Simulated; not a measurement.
Basis sets compared for the cluster SiB8 (the lowest singlet isomer of a short search). Charge 0, multiplicity 1. Geometry B3LYP-D4/def2-SVP. The program on 4 threads of Intel Xeon Platinum 8223CL on a shared host; times are rough, and most runs start from earlier orbitals.

```xyz
9

Si   -0.715    2.381    1.905
B    -0.442    0.824    0.486
B     1.854   -2.394   -0.901
B    -1.678    0.764   -0.687
B    -0.550   -0.336   -0.854
B     1.893   -1.371    0.235
B     0.793   -0.269    0.425
B    -1.780    1.863    0.399
B     0.625   -1.462   -1.007
```

The restricted singlet is unstable towards broken spin symmetry in Hartree–Fock (as tested in another run); at PBE-D4/def2-SVP, PBE-D4/def2-TZVP, PBE-D4/def2-TZVPD, PBE0-D4/def2-SVP and others this wasn't settled. Another isomer (singlet) lies 0.28 eV lower at PBE0-D4/def2-TZVP; other spin states weren't run for this one.

Binding counts from free atoms (Si triplet, B doublet) in the same basis, without a counterpoise term.

| level | functions | energy (Eh) | HOMO (eV) | LUMO (eV) | binding per atom (eV) | wall time |
| --- | --- | --- | --- | --- | --- | --- |
| PBE-D4/def2-SVP | 130 | -487.3571 | -5.85 | -4.93 | 4.78 | 1.2 s |
| PBE-D4/def2-TZVP | 285 | -487.6592 | -5.84 | -4.93 | 4.70 | 3 s |
| PBE0-D4/def2-SVP | 130 | -487.4018 | -6.66 | -4.24 | 4.64 | 1.5 s |
| PBE0-D4/def2-TZVP | 285 | -487.7016 | -6.62 | -4.21 | 4.55 | 5.5 s |
| ωB97X-V/def2-TZVP | 285 | -487.9667 | -8.45 | -2.30 | 4.29 | 12 s |

Task: Estimate the rows for PBE-D4/def2-TZVPD, PBE0-D4/def2-TZVPD, ωB97X-V/def2-TZVPD.

Result: 
| level | functions | energy (Eh) | HOMO (eV) | LUMO (eV) | binding per atom (eV) | wall time |
| --- | --- | --- | --- | --- | --- | --- |
| PBE-D4/def2-TZVPD | 339 | -487.6597 | -5.85 | -4.93 | 4.70 | 4.8 s |
| PBE0-D4/def2-TZVPD | 339 | -487.7020 | -6.62 | -4.21 | 4.55 | 7.5 s |
| ωB97X-V/def2-TZVPD | 339 | -487.9671 | -8.45 | -2.30 | 4.29 | 34 s |
